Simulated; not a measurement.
Species: Ti. Configuration: [Ar] 3d2 4s2. All-electron calculation, scalar-relativistic Kohn-Sham, PBE, spin-polarised, spherical densities, finite nucleus; open shells are filled with parallel spins first; Fermi nuclear charge, rms radius 3.5921 fm. Program: a radial shooting solver on a logarithmic mesh with Libxc functionals.

Normalised radial functions P(r) = r R(r), r in bohr:

```
   r/bohr * 3p up, o 4s up (the largest magnitude, 1, reaches the edge; | marks zero, & curves that meet)
 0.003432                             *o
 0.004505                             *o
 0.005913                             *o
 0.007761                             *o
  0.01019                             *o
  0.01337                             |*o
  0.01755                             |*o
  0.02304                             |*o
  0.03024                             | &
  0.03969                             | o*
   0.0521                             | o  *
  0.06838                             |o     *
  0.08975                             o         *
   0.1178                           o |           *
   0.1546                          o  |             *
   0.2046                         o   |             *
   0.2686                         o   |         *
   0.3525                            o| *
   0.4627                    *        |  o
   0.6073         *                   |     o
   0.7972  *                          |      o
    1.046  *                          |   o
    1.373         *                o  |
    1.803                 * o         |
    2.366              o         *    |
    3.106             o             * |
    4.077                o            *
    5.351                     o       *
    7.024                         o   *
     9.22                            o*
     12.1                             &
```

3p up: eigenvalue -39.480 eV, 1 radial node at r = 0.369 bohr, <r> = 1.09 bohr, 90 % of the charge inside 1.67 bohr. 4s up: eigenvalue -4.669 eV, 3 radial nodes at r = 0.0910, 0.390, 1.24 bohr, <r> = 3.46 bohr, 90 % of the charge inside 5.22 bohr.

The run behind this needed 0.15 s on one thread of Arm Neoverse V2. The host was shared with other jobs.
